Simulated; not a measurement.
C2H6GeS (`S/C=[CH]\[GeH3]`), relaxed with RKS PBE-D4/def2-SVP from a rough embedded geometry. The force threshold is 0.03 eV/Å; the program also tests the step.

Charge 0, multiplicity 1.

Start:

```xyz
10

S    -1.792   -0.773   -0.867
C    -1.327    0.412    0.337
C    -0.065    0.559    0.686
Ge    1.416   -0.435    0.047
H    -1.666    0.166   -1.951
H    -2.105    1.040    0.804
H     0.196    1.311    1.500
H     1.475   -0.212   -1.512
H     1.137   -2.011    0.294
H     2.731   -0.057    0.661
```

(1) How much energy does the relaxation release, and in how many steps? (Estimate.)

(2) Which bonds change most? (Best estimate.)

(3) Give the relaxed structure. (Estimate.)

Results:

(1) Computed: 0.43 eV, in 17 steps, 2 of them rejected.

(2) The calculation gave: S1–H5 from 1.440 to 1.360 Å; Ge4–H9 from 1.619 to 1.553 Å; C3–Ge4 from 1.895 to 1.950 Å; Ge4–H10 from 1.501 to 1.550 Å.

(3) The program gave:
```xyz
10

S    -1.594   -0.462   -1.322
C    -1.196    0.520    0.095
C     0.018    0.524    0.692
Ge    1.563   -0.513    0.108
H    -2.862    0.003   -1.479
H    -2.024    1.139    0.479
H     0.136    1.170    1.578
H     1.830   -0.278   -1.404
H     1.328   -2.033    0.324
H     2.801   -0.071    0.929
```
